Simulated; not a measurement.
The numbers below are computed, except where a source is named.
Question: These are the eigenvalues of the occupied orbitals of an atom or ion with whole-number occupations (eV). Code: a radial shooting solver on a logarithmic mesh with Libxc functionals. Model: scalar-relativistic Kohn-Sham, PBEsol, spin-polarised, spherical densities, finite nucleus; Fermi nuclear charge, rms radius of each element as measured or else 0.836 A^(1/3) + 0.57 fm.

1s up: -98528.55
1s down: -98528.53
2s up: -17951.88
2s down: -17951.87
2p up: -15232.95
2p down: -15232.94
3s up: -4409.855
3s down: -4409.840
3p up: -3640.641
3p down: -3640.625
3d up: -2901.407
3d down: -2901.393
4s up: -1058.030
4s down: -1058.008
4p up: -806.0360
4p down: -806.0114
4d up: -528.6224
4d down: -528.5950
4f up: -226.1878
4f down: -226.1578
5s up: -210.8633
5s down: -210.8003
5p up: -137.1786
5p down: -137.1154
5d up: -55.6811
5d down: -55.5542
6s up: -31.0882
6s down: -30.5207
6p up: -16.2861
6p down: -15.6443

Which element is it, and in what charge state? The configuration may be excited. Open shells, if any, are filled with parallel spins first.

Answer: Z = 86, radon, charge +1: Rn+ in [Hg] 6p5. The list shows which subshells hold electrons but not how many an open one holds; the 1s level, -3620.9 hartree, gives Z - s = 85.1 by -(Z - s)^2/2, which with screening and relativity narrows Z to a few neighbours, and the depths of the outer levels then fix element, charge and occupations together.

Run time: the calculation behind this took 0.29 s of wall time on one thread (processor not recorded).
